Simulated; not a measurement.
Reactions of `N=[CH][SnH3]`.

Computed with an electronic-structure code on PBE0-D4/def2-TZVP structures; ΔE is electronic, products minus reactants. CCSD(T)/CBS is the MP2 limit (def2-TZVPP, def2-QZVPP) plus CCSD(T) − MP2 in def2-TZVPP, frozen cores. This one scheme is used for every species. Functionals use def2-TZVPP. def2 core potentials past Kr. For Br, Se, Sn outer-core shells are correlated without core-valence functions, which leaves a few kJ/mol of doubt a bond. Scalar relativity is left out up to krypton. Each species was taken in one conformer, which may not be the lowest. Close contacts that the SMILES don't draw, and that count in the energies: Sn···O 2.65 Å in `CC(=O)[O][SnH3]`.

```json
{"reaction": "`N=[CH][SnH3]` + `OCS` → `SC[O][SnH3]` + `C=N`", "PBE-D4 (kcal/mol)": "-14.8", "CCSD/CBS(def2) (kcal/mol)": "-15.6"}
{"reaction": "`N=[CH][SnH3]` + `[OH][AlH2]` → `N=C[O][AlH2]` + `[SnH4]`", "PBE-D4 (kcal/mol)": "-4.1", "CCSD/CBS(def2) (kcal/mol)": "-0.5"}
{"reaction": "`N=[CH][SnH3]` + `CC(=O)O` → `CC(=O)[O][SnH3]` + `C=N`", "PBE-D4 (kcal/mol)": "-15.9", "CCSD/CBS(def2) (kcal/mol)": "-18.2"}
{"reaction": "`N=[CH][SnH3]` + HBr → `[Br][SnH3]` + `C=N`", "PBE-D4 (kcal/mol)": "-30.2", "CCSD/CBS(def2) (kcal/mol)": "-33.1"}
{"reaction": "`N=[CH][SnH3]` + `CC[SeH]` → `CC[Se]C=N` + `[SnH4]`", "PBE-D4 (kcal/mol)": "-7.3", "CCSD/CBS(def2) (kcal/mol)": "-2.3"}
{"reaction": "`N=[CH][SnH3]` + `O[SiH2][SiH3]` → `[SiH3][SiH2][O][SnH3]` + `C=N`", "PBE-D4 (kcal/mol)": "-13.0", "CCSD/CBS(def2) (kcal/mol)": "-16.7"}
{"reaction": "`N=[CH][SnH3]` + `CCO` → `CC[O][SnH3]` + `C=N`", "PBE-D4 (kcal/mol)": "-8.9", "CCSD/CBS(def2) (kcal/mol)": "-11.1"}
```

(1) Give the CCSD(T)/CBS values in the same order. (An estimate is asked.)

Largest T1 diagnostic: 0.016, for `CC(=O)[O][SnH3]`.

Answers

(1) Computed: -16.0, -0.3, -18.6, -32.2, -3.2, -16.3, -11.1 kcal/mol.

Wall times of runs on species here (2 to 12 atoms): PBE-D4/def2-TZVPP single point (17 runs), 0.55 to 3.4 s each on 2 to 4 threads; CCSD(T)/def2-QZVPP single point (4 runs), 3.9 to 30 s each on 2 threads, plus one NVIDIA H100 GPU for one of the runs; PBE0-D4/def2-TZVP relaxation (17 runs), 2.5 s to 1.9 min each on 2 to 4 threads; PBE0-D4/def2-TZVP vibrational analysis (14 runs), 3.5 s to 2.9 min each on 2 to 4 threads. They ran on various AMD EPYC, Arm Neoverse and Intel Xeon processors (where recorded). Some hosts and some GPUs were shared with other jobs. The program was a development build.
